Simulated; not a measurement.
Neutral lawrencium, 103 electrons, occupied as [Rn] 5f14 7s2 7p1. All-electron calculation, scalar-relativistic Kohn-Sham, PW91, spin-unpolarised, spherical densities, finite nucleus; Fermi nuclear charge, rms radius 5.95 fm (estimated from 0.836 A^(1/3) + 0.57 fm). Program: a radial shooting solver on a logarithmic mesh with Libxc functionals.

Normalised radial functions P(r) = r R(r), r in bohr:

```
   r/bohr * 5d, o 5f, + 6d (the largest magnitude, 1.32, reaches the edge; | marks zero, & curves that meet)
 0.001328                             &
 0.001843                             &
 0.002579                             &
 0.003609                             &
 0.005011                             &
 0.007011                             &
 0.009733                             &
  0.01362                             &*
  0.01891                             & *
  0.02646                             o+ *
  0.03702                             o+    *
  0.05139                             |o+       *
  0.07192                             |  &        *
  0.09984                             | +   o  *
   0.1397                           * +         o
   0.1955               *          +  |           o
   0.2714               *          +  |       o
   0.3798                          o  |+  *
   0.5272             o               |    +                   *
   0.7377       o                     |  +                       *
    1.032          o              +   |              *
    1.433                 o +         |    *
    2.005                +      o     |*
    2.784                  +        o *
    3.895                     +      o*
    5.407                         +   &
    7.567                           + &
    10.59                             &
     14.7                             &
```

5d: eigenvalue -160.74 eV, 2 radial nodes at r = 0.134, 0.357 bohr, <r> = 0.702 bohr, 90 % of the charge inside 1.02 bohr. 5f: eigenvalue -14.421 eV, 1 radial node at r = 0.350 bohr, <r> = 0.990 bohr, 90 % of the charge inside 1.57 bohr. 6d (empty): eigenvalue -3.034 eV, 3 radial nodes at r = 0.133, 0.345, 0.856 bohr, <r> = 2.87 bohr, 90 % of the charge inside 4.66 bohr.

The run behind this took 0.27 s on one thread (processor not recorded).
